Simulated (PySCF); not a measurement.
C$_{2}$H$_{4}$N (SMILES CC#[NH+]), charge +1, singlet, geometry from GFN2-xTB.

Here is a job for PySCF.
```python
from pyscf import gto, scf, dft

mol = gto.Mole()
mol.atom = '''
    C     0.00334141    0.00125523   -1.23755640
    C    -0.00040118   -0.00015071    0.14858327
    N    -0.00350170   -0.00131545    1.29692576
    H     0.00839961    1.03012222   -1.61351707
    H     0.89303023   -0.51610608   -1.61269688
    H    -0.88835179   -0.50910325   -1.61749951
    H    -0.00620750   -0.00233191    2.29907192
'''
mol.basis = '6-311g**'
mol.charge = 1
mol.verbose = 5
mol.build()

mf = dft.RKS(mol)
mf.xc = 'm06'
mf.kernel()
```

Question: What is the computed total energy (M06/6-311G** in PySCF)?

Answer: -133.000162 Ha

Question: What number of basis functions does M06/6-311G** give?

Answer: 78

Question: Estimate the nuclear repulsion energy that M06/6-311G** returns for this input.

Answer: 66.1817 Eh

Question: Estimate the HOMO energy that M06/6-311G** returns for this input.

Answer: -17.27 eV
